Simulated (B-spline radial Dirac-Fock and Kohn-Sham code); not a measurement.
X-ray scattering factor of Sg⁶⁹⁺

System: Sg⁶⁹⁺, configuration [Kr] 4d1 (predicted ground configuration).

Input of the calculation (task.json; shells as n, l, electrons):

```json
{"items": [{
  "Z": 106,
  "q": 69,
  "cfg": [[1, 0, 2], [2, 0, 2], [2, 1, 6], [3, 0, 2], [3, 1, 6], [3, 2, 10], [4, 0, 2], [4, 1, 6], [4, 2, 1]],
  "A": 269,
  "rrms": 5.9666,
  "do": ["scatter"],
  "s": [0.0, 0.05, 0.1, 0.15, 0.2, 0.25, 0.3, 0.35, 0.4, 0.45, 0.5, 0.6, 0.7, 0.8, 0.9, 1.0, 1.1, 1.2, 1.4, 1.6, 1.8, 2.0, 2.5, 3.0, 3.5, 4.0, 5.0, 6.0],
  "pz": [0, 0.1, 0.2, 0.3, 0.4, 0.5, 0.6, 0.8, 1.0, 1.2, 1.4, 1.6, 1.8, 2.0, 2.5, 3.0, 4.0, 5.0, 7.0, 10.0, 15.0, 20.0, 30.0, 40.0, 60.0, 100.0],
  "hv_scatter": [1000, 8047.8, 10000, 17479.3, 30000, 50000, 100000, 500000]
}]}
```

Command: `python xray_run.py task.json out`

Calculated with a radial B-spline solver, using relativistic Hartree-Fock (Dirac-Fock) wave functions, averaged over the configuration. f₀ is the Fourier transform of the spherical electron density, S the Waller-Hartree incoherent function, and s = sin θ/λ. The electron scattering factor follows from the Mott-Bethe formula f_e = 0.023934 Å⁻¹·(Z − f₀)/s².

```csv
s (Å⁻¹),f₀,S,f_e (Å)
0,37.000,0.000,–
0.05,36.983,0.017,660.740
0.1,36.932,0.066,165.306
0.15,36.848,0.149,73.559
0.2,36.731,0.263,41.447
0.25,36.581,0.408,26.584
0.3,36.399,0.582,18.509
0.35,36.186,0.785,13.640
0.4,35.944,1.014,10.480
0.45,35.672,1.267,8.312
0.5,35.373,1.543,6.762
0.6,34.698,2.154,4.740
0.7,33.930,2.831,3.520
0.8,33.082,3.555,2.727
0.9,32.169,4.312,2.182
1,31.205,5.089,1.790
1.1,30.203,5.873,1.499
1.2,29.177,6.657,1.277
1.4,27.106,8.198,0.963
1.6,25.079,9.680,0.757
1.8,23.163,11.091,0.612
2,21.400,12.423,0.506
2.5,17.742,15.374,0.338
3,15.012,17.767,0.242
3.5,12.881,19.723,0.182
4,11.101,21.414,0.142
5,8.295,24.326,0.094
6,6.482,26.712,0.066
```

f₀ starts at the number of electrons, 37, and has fallen to half at s ≈ 2.40 Å⁻¹. The sum of ⟨r²⟩ over the electrons is 0.9192 bohr². For an ion f_e diverges as s goes to zero, because of the net charge.
